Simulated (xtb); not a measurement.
Input for xtb:
```
$ xtb mol.xyz --gfn 1 --chrg 2 --uhf 2 --json

# file mol.xyz
2

Se    -0.00000000    -0.00000000    -1.08303360
Se     0.00000000     0.00000000     1.08303360
```

What does this run give for the total energy, and is this the ground spin state of the dication?


The total energy comes out as -5.0995 Eh. This is an excited triplet, with one electron raised from the bonding π to the antibonding π* level: the ten valence electrons of Se2(2+) give a closed-shell singlet ground state, as in N2. The geometry is held fixed and isn't relaxed for this state.
